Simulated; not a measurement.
Coulomb parameter of the 5f shell of neutral einsteinium in the model configuration [Rn] 5f9 6d2 7s2, as a second difference U = [E(n + 0.25) + E(n - 0.25) - 2 E(n)] / (0.25)^2 with all orbitals relaxed. "Bare": the charge of the atom changes with n. "Screened": the 6d shell takes up the change at fixed total charge, which measures U(5f,5f) + U(6d,6d) - 2 U(5f,6d). Calculated with a radial shooting solver on a logarithmic mesh with Libxc functionals: scalar-relativistic Kohn-Sham, r2SCAN, spin-unpolarised, spherical densities, finite nucleus; meta-GGA in the generalised Kohn-Sham scheme; Fermi nuclear charge, rms radius 5.85 fm (estimated from 0.836 A^(1/3) + 0.57 fm).

| case | configuration | E - E(n) (eV) |
|---|---|---|
| start | [Rn] 5f9 6d2 7s2 | 0.000 |
| bare +0.25 | [Rn] 5f9.25 6d2 7s2 | -3.055 |
| bare -0.25 | [Rn] 5f8.75 6d2 7s2 | 3.775 |
| screened +0.25 | [Rn] 5f9.25 6d1.75 7s2 | -2.656 |
| screened -0.25 | [Rn] 5f8.75 6d2.25 7s2 | 2.871 |

U(bare) = 11.523 eV, U(screened by 6d) = 3.428 eV, against the Slater integral F0(5f,5f) = 23.179 eV with frozen orbitals. The step up makes a negative ion, whose loosely bound charge lowers the bare value.

Timing: 5 timed runs behind this needed 0.12 to 0.13 s of wall time each (median 0.12 s), on one thread (processor not recorded).
